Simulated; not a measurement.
Neutral hassium, 108 electrons, occupied as [Rn] 5f14 6d6 7s2. All-electron calculation, scalar-relativistic Kohn-Sham, PBE, spin-polarised, spherical densities, point nucleus; open shells are filled with parallel spins first (spin-orbit coupling, left out, can overturn this in heavy ions); hard spherical wall at 4 bohr. Program: a radial shooting solver on a logarithmic mesh with Libxc functionals.

Unscreened Slater integrals over Kohn-Sham orbitals (cm^-1). They are taken over the spin-up orbitals. Empty in this configuration: 7p.

integral    value
F0(6d,6d)  105150
F2(6d,6d)   57252
F4(6d,6d)   38495
F0(6d,7s)   93382
G2(6d,7s)   37895
F0(6d,5f)  130180
F2(6d,5f)   37560
F4(6d,5f)   18437
G1(6d,5f)   14084
G3(6d,5f)   11984
G5(6d,5f)  9461.5
F0(6d,7p)   87348
F2(6d,7p)   41333
G1(6d,7p)   23151
G3(6d,7p)   19958
F0(7s,7s)   86846
F0(7s,5f)  107350
G3(7s,5f)  5627.8
F0(7s,7p)   82403
G1(7s,7p)   49523
F0(5f,5f)  246340
F2(5f,5f)  124550
F4(5f,5f)   82544
F6(5f,5f)   61135
F0(5f,7p)  100590
F2(5f,7p)   21845
G2(5f,7p)  6291.4
G4(5f,7p)  5699.2
F0(7p,7p)   79325
F2(7p,7p)   46140

Derived for the open shells (J is the average intra-shell exchange parameter used in DFT+U). 6d: Racah B = F2/49 - 5 F4/441 = 732.0 cm^-1, C = 35 F4/441 = 3055 cm^-1, C/B = 4.17, F4/F2 = 0.672, J = (F2 + F4)/14 = 6839 cm^-1.

Time and hardware: the run behind this took 0.41 s of wall time on one thread (processor not recorded).
